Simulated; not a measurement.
Isolated molecules relaxed with PBE0-D4/def2-TZVP; ΔE leaves out vibrations. CCSD(T)/CBS is the MP2 limit (def2-TZVPP, def2-QZVPP) plus CCSD(T) − MP2 in def2-TZVPP, frozen cores. Functionals use def2-TZVPP. Each species was taken in one conformer, which may not be the lowest.

`CB1CN1[SiH3]` + `CB(C)[SiH3]` → `CCB(C)[SiH3]` + `[SiH3]N1BC1`  (formal exchange of groups at a C–B bond)

`CB1CN1[SiH3]`:

Z-matrix (Å, degrees):
```
C
B 1 1.546
H 1 1.091 2 113.3
H 1 1.094 2 110.1 3 121.8
H 1 1.094 2 110.1 3 -121.8
C 2 1.541 1 153.7 3 180.0
N 2 1.366 1 144.5 3 0.0
H 6 1.089 2 122.1 1 80.5
H 6 1.089 2 122.1 1 -80.5
Si 7 1.714 2 160.8 1 0.2
H 10 1.487 7 110.2 2 120.2
H 10 1.485 7 108.8 2 -0.2
H 10 1.487 7 110.2 2 -120.6
```

`CB(C)[SiH3]`:

```xyz
13

C     1.270   -0.274   -1.013
B    -0.007    0.057   -0.180
C    -1.141    0.947   -0.780
Si   -0.145   -0.658    1.717
H     2.174   -0.483   -0.436
H     1.022   -1.217   -1.528
H     1.491    0.452   -1.800
H    -2.151    0.675   -0.465
H    -0.970    1.952   -0.360
H    -1.106    1.054   -1.867
H     0.691    0.202    2.609
H    -1.527   -0.664    2.276
H     0.399   -2.043    1.827
```

`CCB(C)[SiH3]`:

```xyz
16

C    -1.975   -0.217    0.207
C    -0.895   -0.226   -0.891
B     0.439    0.195   -0.185
C     0.849    1.698   -0.106
Si    1.611   -1.261    0.608
H    -1.743   -0.929    1.004
H    -2.949   -0.492   -0.205
H    -2.077    0.770    0.664
H    -0.860   -1.224   -1.339
H    -1.182    0.484   -1.675
H     1.391    1.987    0.797
H     0.028    2.398   -0.288
H     1.563    1.838   -0.934
H     2.463   -1.818   -0.487
H     0.806   -2.399    1.141
H     2.530   -0.804    1.689
```

`[SiH3]N1BC1`:

Cartesian coordinates in Å:
```
Si 0.381 -0.824 1.262
N -0.214 0.217 0.031
B -0.945 1.186 -0.581
C 0.073 0.404 -1.428
H 1.845 -0.625 1.426
H -0.322 -0.507 2.530
H 0.139 -2.241 0.884
H -1.783 1.997 -0.383
H 1.055 0.809 -1.666
H -0.230 -0.417 -2.076
```

Q: Is it downhill or uphill in electronic energy at CCSD(T)/CBS, and by how much? (Estimate.)

A: the program gave: Uphill: ΔE = +61.3 kJ/mol.

Q: What do these levels give: PBE0-D4, ωB97M-V, B2PLYP, PBE0, HF/def2-TZVPP, SCS-MP2/def2-TZVPP, CCSD(T)/def2-TZVPP, HF/def2-QZVPP, MP2/def2-QZVPP, SCS-MP2/def2-QZVPP, HF/CBS(def2), MP2/CBS(def2)? (Best estimate.)

A: Computed: PBE0-D4 66.7, ωB97M-V 64.6, B2PLYP 65.5, PBE0 68.4, HF/def2-TZVPP 64.7, SCS-MP2/def2-TZVPP 59.7, CCSD(T)/def2-TZVPP 61.4, HF/def2-QZVPP 64.4, MP2/def2-QZVPP 61.8, SCS-MP2/def2-QZVPP 59.7, HF/CBS(def2) 64.3, MP2/CBS(def2) 61.8 kJ/mol.

Largest T1 diagnostic among the species: 0.013.

The D4 term adds −3.2 kJ/mol with B3LYP and −1.7 kJ/mol with PBE0; it sums over pairs of atoms, weighted by their polarisabilities, and B3LYP, whose exchange is more repulsive, gets the larger term.

B3LYP here is the variant with VWN-RPA as its local correlation; programs differ in this.

Wall-clock times of runs on species here (10 to 16 atoms): PBE0-D4/def2-TZVPP single point (4 runs), 1.9 to 4.4 s each; B97M-V/def2-TZVPP single point (2 runs), 5.5 to 7 s each; wB97M-V/def2-TZVPP single point (4 runs), 7 to 16 s each; PBE0-D4/def2-TZVP relaxation (4 runs), 14 s to 2.1 min each; CCSD(T)/def2-TZVPP single point (4 runs), 26 s to 10 min each; PBE0-D4/def2-TZVP vibrational analysis (2 runs), 84 s to 1.8 min each. They ran on 2 to 4 threads of various Arm Neoverse and Intel Xeon processors. The hosts were shared, and the program was a development build.
